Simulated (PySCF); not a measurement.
CH$_{3}$Se$_{2}$, charge -1, singlet, at a GFN2-xTB geometry (a state made from the parent by changing its charge).

Input for PySCF:
```python
from pyscf import gto, scf, dft

mol = gto.M(
    atom='''
C    -2.10139081   -0.41470336    0.07274637
Se   -0.57385722    0.81486359   -0.08153348
Se    1.15377008   -0.68584014    0.05986510
H    -2.03402673   -0.93766532    1.02503713
H    -3.01751918    0.17020105    0.02080586
H    -2.05714656   -1.13111290   -0.74559625
''',
    basis='cc-pvdz',
    charge=-1,
    verbose=4,
)

mf = dft.RKS(mol)
mf.xc = 'camb3lyp'
mf.kernel()
```

Q: What number of basis functions does CAMB3LYP/cc-pVDZ (PySCF) give?

A: 83

Q: What total energy does CAMB3LYP/cc-pVDZ give?

A: -4843.230862 Ha

Q: Roughly what does it cost on one core?

A: roughly 14 core-seconds.
